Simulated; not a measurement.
Species: Se2.5+. Configuration: [Ar] 3d10 4s2 4p(up 0.75, down 0.75) (fractional occupations, a model configuration). All-electron calculation, non-relativistic Kohn-Sham, PBE, spin-polarised, spherical densities, point nucleus. Program: a radial shooting solver on a logarithmic mesh with Libxc functionals.

Normalised radial functions P(r) = r R(r), r in bohr:

```
   r/bohr * 3d, o 4s, + 4p (the largest magnitude, 1.26, reaches the edge; | marks zero, & curves that meet)
 0.003283                             &o
 0.003731                             &o
 0.004274                             &o
 0.004858                             &o
 0.005566                             & o
 0.006377                             & o
 0.007247                             & o
 0.008303                             & o
 0.009437                             & o
  0.01081                             &  o
  0.01239                             &  o
  0.01408                             &  o
  0.01613                             *+ o
  0.01833                             *+ o
    0.021                             *+ o
  0.02406                             *+ o
  0.02735                             *+ o
  0.03133                             * +o
  0.03561                             * +o
   0.0408                             |*&
  0.04674                             |*o+
  0.05312                             |& +
  0.06086                             o * +
  0.06917                            o| * +
  0.07925                          o  |  * +
   0.0908                         o   |   *+
   0.1032                        o    |    &
   0.1182                       o     |    +*
   0.1355                       o     |   +   *
    0.154                       o     |  +      *
   0.1764                        o    | +          *
   0.2005                          o  |+             *
   0.2297                            &|                 *
   0.2631                          +  | o                  *
   0.2991                        +    |    o                 *
   0.3426                      +      |      o                 *
   0.3894                     +       |        o                *
   0.4461                     +       |        o                 *
   0.5111                      +      |       o                  *
   0.5809                        +    |     o                  *
   0.6656                          +  | o                    *
   0.7564                           o |+                   *
   0.8667                      o      |    +            *
   0.9929                 o           |        +    *
    1.128              o              |          *+
    1.293           o                 |       *      +
    1.469          o                  |     *          +
    1.684           o                 |   *            +
    1.929             o               | *              +
    2.192                o            |*             +
    2.511                   o         |*          +
    2.854                      o      *        +
     3.27                         o   *      +
    3.747                           o *   +
    4.258                            o* +
    4.879                             &+
    5.545                             &+
    6.353                             &
```

3d: eigenvalue -83.722 eV, 0 radial nodes, <r> = 0.625 bohr, 90 % of the charge inside 1.03 bohr. 4s: eigenvalue -42.614 eV, 3 radial nodes at r = 0.0584, 0.237, 0.711 bohr, <r> = 1.69 bohr, 90 % of the charge inside 2.48 bohr. 4p: eigenvalue -30.799 eV, 2 radial nodes at r = 0.210, 0.739 bohr, <r> = 1.94 bohr, 90 % of the charge inside 2.88 bohr.

The run behind this needed 0.19 s (wall time) on one thread (processor not recorded).
